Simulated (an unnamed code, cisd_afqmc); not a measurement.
Species: BH5S, charge 0, singlet. BH5S (SMILES B.S).
B3LYP-D3(BJ)/def2-TZVP minimum from the unnamed code:
```
B
H 1 1.1978
H 1 1.2021 2 116.54
H 1 1.2021 2 116.54 3 140.26
S 1 2.0288 2 105.79 3 -109.87
H 5 1.3462 1 103.20 2 48.01
H 5 1.3462 6 92.71 1 104.23
```

Atomisation energy term by term, kcal/mol (programs: unnamed code, cisd_afqmc). UHF or UKS for unpaired electrons; spin-orbit terms are left out. Cores are frozen in correlated methods. Rows without X2C or -DK are non-relativistic. AFQMC/CISD: phaseless, guided by CISD from CCSD amplitudes; bars are statistical, one sigma. Outlying blocks are dropped, and bars are widened where a walk drifts. Over all cases where full CI ran beside it in this data, AFQMC minus full CI had a median of +0.1 mEh and passed +0.4 mEh in a tenth of the cases. CBS(X,Y): correlation extrapolated as X^-3, Hartree-Fock from the larger set (Q,5: extrapolated as (X+1)exp(-9√X)). A bracket is a step between two methods taken in the basis named. '+ core + X2C': CCSD(T) terms for core correlation (cc-pwCVTZ, 1s frozen past Ne) and scalar relativity (cc-pVTZ-DK). Where a partner has so few electrons that a lower coupled-cluster level is exact, that level stands in.

```csv
term,basis,kcal/mol
Hartree-Fock,"CBS(cc-pV(Q+d)Z,cc-pV(5+d)Z)",363.11
CCSD correlation,"CBS(cc-pV(Q+d)Z,cc-pV(5+d)Z)",110.35
(T),"CBS(cc-pV(Q+d)Z,cc-pV(5+d)Z)",5.28
CCSDT(Q) - CCSD(T),cc-pV(T+d)Z,0.21
core correlation,cc-pwCVTZ,1.69
scalar relativity,"X2C, cc-pVTZ-DK",-0.48
sum: De,,480.1
```

The step beyond CCSD(T) by other levels: AFQMC/CISD in cc-pV(D+d)Z -0.12 ± 0.20; CCSDT(Q) in cc-pV(D+d)Z 0.34 kcal/mol.
